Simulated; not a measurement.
`[SiH3]/C=C/[SiH3]` + `F[CH2][Al]([SiH3])[SiH3]` → `[SiH3][Al]([SiH3])[SiH3]` + `FC/C=C/[SiH3]`  (redistribution)

Gas-phase electronic energies from the program, PBE0-D4/def2-TZVP geometries. CBS: MP2 limit from def2 TZ/QZ plus the TZ coupled-cluster correction, frozen cores. This one scheme is used for every species. Double bonds are as drawn, so ΔE can hold a change between cis and trans. DFT in def2-TZVPP. One conformer a species, not always the lowest.

```
             level  ΔE (kJ/mol)  difference from CCSD(T)/CBS
           PBE0-D4        -27.0                        -13.0
           ωB97M-V         -9.4                          4.6
               PBE        -25.4                        -11.4
            r2SCAN        -20.9                         -6.9
              PBE0        -27.4                        -13.4
    MP2/def2-TZVPP        -11.5                          2.5
SCS-MP2/def2-TZVPP        -10.4                          3.6
    MP2/def2-QZVPP         -8.8                          5.2
     MP2/CBS(def2)         -7.5                          6.5
    CCSD/CBS(def2)        -14.1                         -0.1
       CCSD(T)/CBS        -14.0                            0
```

Largest T1 diagnostic among the species: 0.014.

CCSD(T)/CBS has its own doubt, a few kJ/mol and more with outer-core shells, so smaller differences from it don't rank the levels.

Wall times of runs on species here (12 to 13 atoms): PBE0-D4/def2-TZVPP single point (4 runs), 2.9 to 3.9 s each on 2 to 4 threads; PBE0-D4/def2-TZVP vibrational analysis (3 runs), 58 s to 2.8 min each on 2 to 4 threads, plus one NVIDIA H100 GPU for one of the runs. They ran on various AMD EPYC and Arm Neoverse processors. The hosts and some GPUs were shared with other jobs. The program was a development build.
